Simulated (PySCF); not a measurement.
All of these have the formula C6H8N2O. Computed with TDDFT PBE0/def2-SVPD, vertical, gas phase, core orbitals frozen in the response (PySCF 2.14.0, density-fitted response routines). Geometries: GFN2-xTB; one conformer of each isolated species. Triplets are in the Tamm–Dancoff approximation.

A. `CCOC1=NC=CN=C1`
B. `Cc1nnc(C2CC2)o1`
C. `Cc1cnn(C)c1C=O`

Lowest singlet levels (six at most, fewer where fewer were computed) with oscillator strengths:

1. 3.83 eV (f 0.000); 4.72 eV (f 0.083); 5.23 eV (f 0.260); 5.39 eV (f 0.003); 6.87 eV (f 0.004); 7.15 eV (f 0.004); T1 3.29 eV
2. 5.71 eV (f 0.000); 6.21 eV (f 0.373); 6.72 eV (f 0.003); 6.93 eV (f 0.014); 7.21 eV (f 0.001); 7.22 eV (f 0.017); T1 4.39 eV
3. 4.29 eV (f 0.004); 4.97 eV (f 0.107); 5.20 eV (f 0.000); 5.83 eV (f 0.000); 6.12 eV (f 0.251); 6.79 eV (f 0.001); T1 3.61 eV

Question: Match each spectrum to its molecule.

Answer: 1 = C, 2 = B, 3 = A.
- A: S1 at 4.29 eV, HOMO-1→LUMO (99%); Löwdin shares by element: HOMO carbon 48% or more, oxygen 21% (atoms not listed hold the other 31%); LUMO nitrogen 46%, carbon 32% or more (atoms not listed hold the other 22%); HOMO -7.12 and LUMO -1.30 eV; point group Cs, 2 of its 6 listed states under f = 0.0005.
- B: S1 at 5.71 eV, HOMO-1→LUMO (99%); Löwdin shares by element: HOMO nitrogen 35%, carbon 32% or more (atoms not listed hold the other 32%); LUMO carbon 38% or more, oxygen 16%, nitrogen 12% or more (atoms not listed hold the other 34%); HOMO -7.21 and LUMO -0.21 eV; point group Cs, 1 of its 6 listed states under f = 0.0005.
- C: S1 at 3.83 eV, HOMO-2→LUMO (97%); Löwdin shares by element: HOMO carbon 51% or more, nitrogen 16% or more (atoms not listed hold the other 34%); LUMO carbon 35% or more, oxygen 23%, nitrogen 12% or more (atoms not listed hold the other 30%); HOMO -7.39 and LUMO -1.84 eV; point group Cs, 1 of its 6 listed states under f = 0.0005.

Run times: 3 timed runs behind this (TDDFT PBE0/def2-SVPD; inputs of 17 atoms) took 45 s to 2.6 min of wall time each, on one thread (processor not recorded).
